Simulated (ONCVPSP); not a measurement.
## Pseudopotential generation for calcium: ONCV, PBE, fully relativistic.

Input for ONCVPSP 4.0.1:

```
# ATOM AND REFERENCE CONFIGURATION
# atsym  z   nc   nv     iexc    psfile
  Ca 20.00    3    3        4      upf
#
#   n    l    f
    1    0    2.00
    2    0    2.00
    2    1    6.00
    3    0    2.00
    3    1    6.00
    4    0    2.00
#
# PSEUDOPOTENTIAL AND OPTIMIZATION
# lmax
    2
#
#   l,   rc,      ep,       ncon, nbas, qcut
    0    2.05    0.00    5    9    5.00
    1    1.25    0.00    4    9    6.50
    2    1.65    0.12    4    9    5.80
#
# LOCAL POTENTIAL
# lloc, lpopt,  rc(5),   dvloc0
    4    1    0.85    0.00
#
# VANDERBILT-KLEINMAN-BYLANDER PROJECTORs
# l, nproj, debl
    0    2    1.70
    1    1    1.90
    2    1    2.50
#
# MODEL CORE CHARGE
# icmod, fcfact, rcfact
    1    0.45    0.00
#
# LOG DERIVATIVE ANALYSIS
# epsh1, epsh2, depsh
   -3.00    5.00    0.02
#
# OUTPUT GRID
# rlmax, drl
    6.00    0.01
#
# TEST CONFIGURATIONS
# ncnf
    4
# nvcnf
#   n    l    f
    3
    3    0    2.00
    3    1    6.00
    4    0    1.00
#
    3
    3    0    2.00
    3    1    6.00
    4    0    0.00
#
    3
    3    0    2.00
    3    1    6.00
    4    0    1.50
#
    4
    3    0    2.00
    3    1    6.00
    4    0    1.00
    4    1    1.00
#
```

Command:

```bash
oncvpspr.x < Ca.dat > Ca.out
```

Resulting log (shortened: citation, most of the input echo, consistency checks and plot data are left out):

```
ONCVPSP  (Optimized Norm-Conservinng Vanderbilt PSeudopotential)
relativistic version 4.0.1

#   n    l    f        energy (Ha)
    1    0    2.00    -1.4511737D+02
    2    0    2.00    -1.5225035D+01
    2    1    6.00    -1.2253468D+01    -1.2388959D+01
    3    0    2.00    -1.7303870D+00
    3    1    6.00    -1.0244593D+00    -1.0385584D+00
    4    0    2.00    -1.3840621D-01

Reference configufation results
  iterations    22
  all-electron total energy (Ha)   -6.80329684D+02

Begin loop to  construct optimized pseudo wave functions
and semi-local pseudopoentials for all angular momenta

Calculating optimized projector #   1

 for l=   0

    Fraction of norm inside rc  0.962918
    Optimizing pswf for qcut=   5.01 a_B^-1,  ecut=  12.54 Ha
    Residual kinetic energy error=  1.10D-04 Ha

    Energy error per electron        Cutoff
         Ha          eV             Ha
         0.01000     0.27211        3.89
         0.00100     0.02721        8.36
         0.00010     0.00272       13.30
         0.00001     0.00027       50.27

Calculating optimized projector #   2

 for l=   0

    Fraction of norm inside rc  0.056788
    Optimizing pswf for qcut=   5.01 a_B^-1,  ecut=  12.54 Ha
    Residual kinetic energy error=  5.54D-05 Ha

    Energy error per electron        Cutoff
         Ha          eV             Ha
         0.01000     0.27211        2.97
         0.00100     0.02721        5.18
         0.00010     0.00272       11.54
         0.00001     0.00027       32.48

Calculating optimized projector #   1

 for l=   1

    Fraction of norm inside rc  0.540451
    Optimizing pswf for qcut=   6.49 a_B^-1,  ecut=  21.06 Ha
    Residual kinetic energy error=  2.71D-04 Ha

    Energy error per electron        Cutoff
         Ha          eV             Ha
         0.01000     0.27211       10.20
         0.00100     0.02721       13.67
         0.00010     0.00272       64.33
         0.00001     0.00027      167.73

Calculating optimized projector #   1

 for l=   1

    Fraction of norm inside rc  0.546651
    Optimizing pswf for qcut=   6.49 a_B^-1,  ecut=  21.06 Ha
    Residual kinetic energy error=  2.50D-04 Ha

    Energy error per electron        Cutoff
         Ha          eV             Ha
         0.01000     0.27211       10.35
         0.00100     0.02721       13.80
         0.00010     0.00272       62.27
         0.00001     0.00027      167.23

WARNING wellstate: moderately localized bound state found for n= 3 l=  2
WARNING scattering state with energy  0.05000000
WARNING will be used for the first projector

   Wellstate for l =  2  n =  4 kap= -3
     eigenvalue =   0.0500
     asymptotic potential =   0.5500
     half-point radius = 23.9457

Calculating optimized projector #   1

 for l=   2

    Fraction of norm inside rc  0.055304
    Optimizing pswf for qcut=   5.81 a_B^-1,  ecut=  16.87 Ha
    Residual kinetic energy error=  1.05D-03 Ha

    Energy error per electron        Cutoff
         Ha          eV             Ha
         0.01000     0.27211       11.65
         0.00100     0.02721       17.19
         0.00010     0.00272       91.90
         0.00001     0.00027      114.94

   Wellstate for l =  2  n =  3 kap=  2
     eigenvalue =   0.1200

Calculating optimized projector #   1

 for l=   2

    Fraction of norm inside rc  0.400027
    Optimizing pswf for qcut=   5.81 a_B^-1,  ecut=  16.87 Ha
    Residual kinetic energy error=  6.56D-03 Ha

    Energy error per electron        Cutoff
         Ha          eV             Ha
         0.01000     0.27211       15.98
         0.00100     0.02721       67.32
         0.00010     0.00272      111.80
         0.00001     0.00027      143.73

Construct Vanderbilt / Kleinmman-Bylander projectors

B matrix Hermiticity error, ll=  0  kap= -1
   1   2    7.3696D-05

  Orthonormal projector coefficients  8.3306E+00  1.1302E+00

 Orthonormal scalar projector coefficients, l =  1
  3.8138E+00  4.8755E-05

 Orthonormal spin-orbit projector coefficients, l =  1
  3.2040E-02 -1.1606E-02

 Orthonormal scalar projector coefficients, l =  2
 -4.3033E+00 -1.7308E-04

 Orthonormal spin-orbit projector coefficients, l =  2
 -4.2332E-02  1.1730E-02

Model core correction analysis
  based on d2Exc/dn_idn_j

d2excae - all-electron derivatives

   -3.088063D-02   -2.763871D-02   -1.362809D-03
   -2.766797D-02   -2.576414D-02   -1.237731D-03
   -1.478211D-03   -1.401742D-03   -1.791731D-04

d2excps - pseudofunction derivatives with no core correction

   -4.625348D-02   -3.704298D-02   -2.371817D-03
   -3.707192D-02   -3.539740D-02   -1.679065D-03
   -2.486845D-03   -1.841437D-03   -2.725502D-04

rms 2nd derivative error    7.516138E-03

Polynomial model core charge

d2excps - pseudofunction derivatives with core correction

   -3.647324D-02   -3.436292D-02   -1.599860D-03
   -3.439150D-02   -3.458056D-02   -1.451449D-03
   -1.714056D-03   -1.613772D-03   -2.130015D-04

rms 2nd derivative error    4.709693E-03

Pseudoatom total energy  -37.095130

Diagnostic tests using Vanderbilt-Kleinman-Bylander pseudopotentials
  relativistic with J = L +/- 1/2 projectors

   l  kap   rcore       rmatch      e in        delta e    norm test   slope test

   0  -1   2.0574038   2.1198710  -1.7303870   0.0000008   1.0000855   1.0000770
   0  -1   2.0574038   2.1198710  -0.1384062   0.0000009   1.0000156   1.0000125

   1  -2   1.2522387   1.2902594  -1.0244593  -0.0000211   0.9999973   1.0000442
   1   1   1.2522387   1.2902594  -1.0385584   0.0000033   1.0000014   0.9999965

   2  -3   1.6587931   1.7091577   0.0500000   0.0000006   1.0000004   1.0000004
   2   2   1.6587931   1.7091577  -0.0714870   0.0000029   1.0000025   1.0000025

Diagnostic tests using Vanderbilt-Kleinman-Bylander pseudopotentials
  relativistic with scalar and spin-orbit non-local projectors

   l  kap   rcore       rmatch      e in        delta e    norm test   slope test

   0  -1   2.0574038   2.1198710  -1.7303870   0.0000008   1.0000855   1.0000770
   0  -1   2.0574038   2.1198710  -0.1384062   0.0000009   1.0000156   1.0000125

   1  -2   1.2522387   1.2902594  -1.0244593  -0.0000278   0.9999972   1.0000306
   1   1   1.2522387   1.2902594  -1.0385584  -0.0000034   1.0000013   0.9999833

   2  -3   1.6587931   1.7091577   0.0500000   0.0000100   1.0000063   1.0000063
   2   2   1.6587931   1.7091577  -0.0714870   0.0000138   1.0000081   1.0000081

Ghost test for J = L + 1/2

 Testing for bound ghosts
   n   l    E NL Schr. Eq   E Basis Diag.   E Cutoff

   1   0       -1.730386       -1.730386     82.88
   2   0       -0.138405       -0.097092     82.88

   2   1       -1.024480       -1.020735    192.45

   3   2       -0.071154       -0.047885    124.89

 Testing for highly-localized positive-energy ghosts
       l    <radius>/rc     E Basis Diag.   E Cutoff

Ghost test for J = L - 1/2

 Testing for bound ghosts
   n   l    E NL Schr. Eq   E Basis Diag.   E Cutoff

   1   0       -1.730386       -1.730386     82.88
   2   0       -0.138405       -0.097092     82.88

   2   1       -1.038555       -1.034997    192.45

   3   2       -0.071947       -0.048841    124.89

 Testing for highly-localized positive-energy ghosts
       l    <radius>/rc     E Basis Diag.   E Cutoff

Test configuration 0

   n   l kap    f        eae           eps        diff
   1   0  -1  2.0000 -145.11737075
   2   0  -1  2.0000  -15.22503503
   2   1  -2  4.0000  -12.25346774
   2   1   1  2.0000  -12.38895909
   3   0  -1  2.0000   -1.73038703   -1.73038624    7.88E-07
   3   1  -2  4.0000   -1.02445930   -1.02448041   -2.11E-05
   3   1   1  2.0000   -1.03855841   -1.03855509    3.32E-06
   4   0  -1  2.0000   -0.13840621   -0.13840529    9.20E-07

    Total energies and differences
      AE_ref= -6.80329684E+02  AE_tst= -6.80329684E+02  dif=  0.00E+00
      PS_ref= -3.70951302E+01  PS_tst= -3.70951302E+01  dif=  7.82E-14
      PSP excitation error= -7.82E-14

Test configuration 1

   n   l kap    f        eae           eps        diff
   1   0  -1  2.0000 -145.37612956
   2   0  -1  2.0000  -15.48250154
   2   1  -2  4.0000  -12.51103777
   2   1   1  2.0000  -12.64653905
   3   0  -1  2.0000   -1.98399932   -1.98447117   -4.72E-04
   3   1  -2  4.0000   -1.27703016   -1.27708800   -5.78E-05
   3   1   1  2.0000   -1.29119507   -1.29123376   -3.87E-05
   4   0  -1  1.0000   -0.32946388   -0.32949230   -2.84E-05

    Total energies and differences
      AE_ref= -6.80329684E+02  AE_tst= -6.80097820E+02  dif=  2.32E-01
      PS_ref= -3.70951302E+01  PS_tst= -3.68632567E+01  dif=  2.32E-01
      PSP excitation error= -8.91E-06

Test configuration 2

   n   l kap    f        eae           eps        diff
   1   0  -1  2.0000 -145.68908725
   2   0  -1  2.0000  -15.79307277
   2   1  -2  4.0000  -12.82178731
   2   1   1  2.0000  -12.95730669
   3   0  -1  2.0000   -2.28691025   -2.28839401   -1.48E-03
   3   1  -2  4.0000   -1.57750513   -1.57773698   -2.32E-04
   3   1   1  2.0000   -1.59181802   -1.59204206   -2.24E-04
   4   0  -1  0.0000   -0.53423930   -0.53423930    0.00E+00

    Total energies and differences
      AE_ref= -6.80329684E+02  AE_tst= -6.79663439E+02  dif=  6.66E-01
      PS_ref= -3.70951302E+01  PS_tst= -3.64287947E+01  dif=  6.66E-01
      PSP excitation error= -9.06E-05

Test configuration 3

   n   l kap    f        eae           eps        diff
   1   0  -1  2.0000 -145.23939661
   2   0  -1  2.0000  -15.34655716
   2   1  -2  4.0000  -12.37503044
   2   1   1  2.0000  -12.51052566
   3   0  -1  2.0000   -1.85041870   -1.85059774   -1.79E-04
   3   1  -2  4.0000   -1.14409481   -1.14412524   -3.04E-05
   3   1   1  2.0000   -1.15821918   -1.15822721   -8.03E-06
   4   0  -1  1.5000   -0.23083977   -0.23084627   -6.49E-06

    Total energies and differences
      AE_ref= -6.80329684E+02  AE_tst= -6.80237675E+02  dif=  9.20E-02
      PS_ref= -3.70951302E+01  PS_tst= -3.70031201E+01  dif=  9.20E-02
      PSP excitation error= -9.75E-07

Test configuration 4

   n   l kap    f        eae           eps        diff
   1   0  -1  2.0000 -145.16868489
   2   0  -1  2.0000  -15.27625821
   2   1  -2  4.0000  -12.30462904
   2   1   1  2.0000  -12.44012000
   3   0  -1  2.0000   -1.78046002   -1.78040882    5.12E-05
   3   1  -2  4.0000   -1.07382395   -1.07346544    3.59E-04
   3   1   1  2.0000   -1.08796392   -1.08758771    3.76E-04
   4   0  -1  1.0000   -0.16240458   -0.16222060    1.84E-04
   4   1  -2  0.6667   -0.07111211   -0.07122916   -1.17E-04
   4   1   1  0.3333   -0.07181847   -0.07193723   -1.19E-04

    Total energies and differences
      AE_ref= -6.80329684E+02  AE_tst= -6.80240690E+02  dif=  8.90E-02
      PS_ref= -3.70951302E+01  PS_tst= -3.70064051E+01  dif=  8.87E-02
      PSP excitation error=  2.69E-04
```

The run took about 3.8 s on one core of a shared server CPU.
